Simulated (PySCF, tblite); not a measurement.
Isomers of C5H11PSi2, one GFN2-xTB conformer each. Single-point energies are computed at PBE0/pcSseg-1 (PySCF, gas phase, no added dispersion term), electronic only.

Question: Rank them by PBE0/pcSseg-1 energy, lowest first (kJ/mol).
A. `[SiH3:1][CH:2]1[CH:3]=[CH:4][P:5]([SiH3:6])[CH:7]=[CH:8]1` with Si1–C2–C3–C4 -87°, C3–C4–P5–Si6 -130°, C4–P5–C7–C8 30°, Si1–C2–C8–C7 87°
B. `[CH:1]#[C:2][Si@@:3]([CH3:4])([PH2:5])[SiH2:6][CH:7]=[CH2:8]` with C2–Si3–P5–H 163° and 71°, C2–Si3–Si6–C7 169°, Si3–Si6–C7–C8 -104°

Answer: A (0.0), B (60.1).

As drawn, the higher has a C≡C bond and an Si–Si bond, which the lower lacks. GFN2-xTB itself gives, in the same order: 0.0, 264.4. Both levels put the same isomer lowest.

Which frontier levels, dipoles and rotational constants go with these structures?

```csv
SMILES,"HOMO (eV, PBE0/pcSseg-1)",LUMO (eV),dipole (D),"A, B, C (MHz)"
[SiH3]C1C=CP([SiH3])C=C1,-5.96,-0.41,1.37,"2844, 691.0, 661.4"
C#C[Si@@](C)(P)[SiH2]C=C,-7.10,-0.73,1.28,"1447, 701.2, 607.2"
```

What happens when harmonic zero-point energies from GFN2-xTB frequencies are added?

| SMILES | ZPE (kJ/mol) | electronic (kJ/mol) | with ZPE (kJ/mol) |
| --- | --- | --- | --- |
| [SiH3]C1C=CP([SiH3])C=C1 | 342.3 | 0.0 | 0.0 |
| C#C[Si@@](C)(P)[SiH2]C=C | 343.9 | 60.1 | 61.7 |

The zero-point energies span 1.6 kJ/mol. The order is unchanged.

Wall times with 19 atoms in the input, where recorded: PBE0/pcSseg-1 NMR shielding in PySCF (2 runs), 32 to 58 s each. They ran on one thread of Arm Neoverse V1 (where recorded). Some hosts were shared with other jobs.
